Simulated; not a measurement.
Species: Pa+. Configuration: [Rn] 5f4 (not the ground configuration).

Calculated with a radial shooting solver on a logarithmic mesh with Libxc functionals: Dirac Kohn-Sham, PBE, spin-unpolarised, spherical densities, point nucleus; open shells are shared between the two j in proportion to 2j + 1.

Energy parts (hartree):
| part | energy |
|---|---|
| total | -27301.6081 |
| kinetic | 33308.8138 |
| electron-nucleus | -70348.1153 |
| Hartree | 10207.0432 |
| exchange-correlation | -469.3497 |

Orbitals (lengths in bohr, moments of r in powers of bohr; r(max) is where P^2 peaks):
| orbital | occ. | eigenvalue (hartree) | <1/r> | r(max) | <r^2> |
|---|---|---|---|---|---|
| 1s1/2 | 2 | -4145.081 | 120.7 | 0.008271 | 0.0002695 |
| 2s1/2 | 2 | -770.8385 | 30.41 | 0.04933 | 0.003980 |
| 2p1/2 | 2 | -742.8299 | 30.30 | 0.03532 | 0.002751 |
| 2p3/2 | 4 | -609.5150 | 22.50 | 0.04413 | 0.003918 |
| 3s1/2 | 2 | -193.7694 | 11.07 | 0.1392 | 0.02575 |
| 3p1/2 | 2 | -181.0877 | 10.96 | 0.1290 | 0.02317 |
| 3p3/2 | 4 | -150.4589 | 8.902 | 0.1465 | 0.02932 |
| 3d3/2 | 4 | -130.3808 | 8.806 | 0.1128 | 0.02203 |
| 3d5/2 | 6 | -124.1344 | 8.386 | 0.1174 | 0.02367 |
| 4s1/2 | 2 | -48.95601 | 4.739 | 0.3101 | 0.1198 |
| 4p1/2 | 2 | -43.26984 | 4.624 | 0.3062 | 0.1198 |
| 4p3/2 | 4 | -35.33139 | 3.916 | 0.3404 | 0.1476 |
| 4d3/2 | 4 | -26.27561 | 3.735 | 0.3284 | 0.1476 |
| 4d5/2 | 6 | -24.81217 | 3.588 | 0.3383 | 0.1566 |
| 4f5/2 | 6 | -12.92243 | 3.315 | 0.2888 | 0.1518 |
| 4f7/2 | 8 | -12.54527 | 3.260 | 0.2931 | 0.1563 |
| 5s1/2 | 2 | -10.73126 | 2.089 | 0.6473 | 0.5215 |
| 5p1/2 | 2 | -8.55080 | 1.975 | 0.6673 | 0.5698 |
| 5p3/2 | 4 | -6.70840 | 1.714 | 0.7393 | 0.7043 |
| 5d3/2 | 4 | -3.53336 | 1.486 | 0.8035 | 0.9110 |
| 5d5/2 | 6 | -3.26357 | 1.431 | 0.8276 | 0.9716 |
| 5f5/2 | 1.71429 | -0.13686 | 0.7603 | 1.137 | 5.345 |
| 5f7/2 | 2.28571 | -0.11719 | 0.7139 | 1.166 | 6.711 |
| 6s1/2 | 2 | -1.70401 | 0.8627 | 1.398 | 2.645 |
| 6p1/2 | 2 | -1.10228 | 0.7533 | 1.539 | 3.415 |
| 6p3/2 | 4 | -0.82583 | 0.6431 | 1.746 | 4.506 |

The highest occupied level is 5f7/2 at -3.189 eV. The density falls to 0.001 e/bohr^3 at r = 4.33 bohr.

The run behind this took 0.26 s on one thread (processor not recorded).
